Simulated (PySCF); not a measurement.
A GIAO shielding run with PySCF (density fitting, non-relativistic, gas phase) on SMILES C/C=C/C[SiH2][SiH2]NC, C5H15NSi2:

```
$ OMP_NUM_THREADS=1 python probes_run.py task.json out

{"job": {"kind": "nmr", "xc": "PBE0", "basis": "pcSseg-1"}, "charge": 0, "multiplicity": 1}
C      3.384348     1.197598    -0.167741
C      2.377540     0.215342    -0.663994
C      1.973369    -0.876319    -0.001848
C      0.902541    -1.815089    -0.453612
Si    -0.689193    -1.458245     0.527208
Si    -1.134147     0.841045     0.312741
N     -2.746427     1.212350     0.842960
C     -3.943708     0.567726     0.362487
H      3.784991     0.905468     0.814400
H      4.230746     1.297020    -0.867947
H      2.941160     2.203153    -0.067760
H      1.934574     0.421729    -1.647871
H      2.412749    -1.078088     0.984931
H      1.190698    -2.868948    -0.302215
H      0.683908    -1.680538    -1.525761
H     -0.474551    -1.804760     1.969667
H     -1.818265    -2.310866     0.026672
H     -0.826880     1.214499    -1.118101
H     -0.214437     1.645554     1.174656
H     -2.903207     2.153725     1.186228
H     -4.368122     1.020821    -0.555492
H     -4.736763     0.568598     1.129731
H     -3.733623    -0.488324     0.128318
```

Hardware: 1 thread of an AMD EPYC 9R45 96-Core, shared host. The job also computes population analyses, field gradients.

(1) How large is the calculation?

(2) How long does it take, and how much memory does it need?

(3) And these other runs on the same molecule and hardware: GIAO shielding at wB97X-D/pcSseg-1?

## Answers

(1) 80 electrons, 225 basis functions and 1207 auxiliary functions.

(2) 22 s of wall time, with 13 SCF cycles and 5 response iterations; peak memory 1.1 GiB. Times on a shared host scatter by some tens of per cent.

(3) wB97X-D/pcSseg-1: 225 functions, 29 s.
